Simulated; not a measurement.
Reactions of CH5ClGeSe (`Cl[CH2][GeH2][SeH]`).

Computed with an electronic-structure code on PBE0-D4/def2-TZVP structures; ΔE is electronic, products minus reactants. CBS: MP2 limit from def2 TZ/QZ plus the TZ coupled-cluster correction, frozen cores. This one scheme is used for every species, atoms too. Functionals use def2-TZVPP. No spin–orbit coupling; open shells (•) take unrestricted orbitals. Spin–orbit coupling would lower the free atoms: a little for C, Cl; clearly for Ge, Se. def2 core potentials past Kr. Bonds to Br, Ge, Se, Sn are less sure, by a few kJ/mol each and by 10 to 20 or more in all where they break to atoms, as the def2 sets lack core-valence functions. Scalar relativity is left out up to krypton. Each species was taken in one conformer, which may not be the lowest.

```tsv
reaction	CCSD(T)/CBS(def2) (kJ/mol)
`Cl[CH2][GeH2][SeH]` + `B[CH2][SnH2][CH3]` → `B[CH2][GeH2][SeH]` + `[CH3][SnH2][CH2]Cl`	?
`Cl[CH2][GeH2][SeH]` → C• + Cl• + Ge• + 5 H• + Se•	2683
`Cl[CH2][GeH2][SeH]` + HBr → `ClCBr` + `[GeH3][SeH]`	?
`Cl[CH2][GeH2][SeH]` + `N=[CH][AlH][NH2]` → `N=[CH][GeH2][CH2]Cl` + `[NH2][AlH][SeH]`	-55
`Cl[CH2][GeH2][SeH]` + `CB(O)O` → `CB(O)[SeH]` + `[OH][GeH2][CH2]Cl`	88
`Cl[CH2][GeH2][SeH]` + H–F → `[F][GeH2][CH2]Cl` + H₂Se	8
`Cl[CH2][GeH2][SeH]` + `O=C[SiH](O)Cl` → `O=[CH][GeH2][SeH]` + `O[SiH](Cl)CCl`	-11
`Cl[CH2][GeH2][SeH]` → `[CH2]` (triplet) + `[Cl][GeH2][SeH]`	326
`Cl[CH2][GeH2][SeH]` + `C=COC` → `C=COCCCl` + `[GeH3][SeH]`	10
`Cl[CH2][GeH2][SeH]` + `C#[C][GeH2][OH]` → `[OH][GeH2][SeH]` + `C#[C][GeH2][CH2]Cl`	?
```

(1) Fill in the missing values. (Estimate.)

Largest T1 diagnostic: 0.014, for `O=C[SiH](O)Cl`.

Results:

(1) Computed: `Cl[CH2][GeH2][SeH]` + `B[CH2][SnH2][CH3]` → `B[CH2][GeH2][SeH]` + `[CH3][SnH2][CH2]Cl`: +13.7 kJ/mol; `Cl[CH2][GeH2][SeH]` + HBr → `ClCBr` + `[GeH3][SeH]`: +51.9 kJ/mol; `Cl[CH2][GeH2][SeH]` + `C#[C][GeH2][OH]` → `[OH][GeH2][SeH]` + `C#[C][GeH2][CH2]Cl`: -8.2 kJ/mol.

Wall-clock times of runs on species here (2 to 13 atoms): PBE0-D4/def2-TZVPP single point (26 runs), 0.15 to 10 s each on 2 to 4 threads, plus one NVIDIA H100 GPU for one of the runs; CCSD(T)/def2-TZVPP single point (26 runs), 0.25 s to 4.7 min each on 2 to 4 threads, plus one NVIDIA H100 GPU for 3 of the runs. They ran on various AMD EPYC, Arm Neoverse and Intel Xeon processors (where recorded). Some hosts and some GPUs were shared, so the times are rough. The program was a development build.
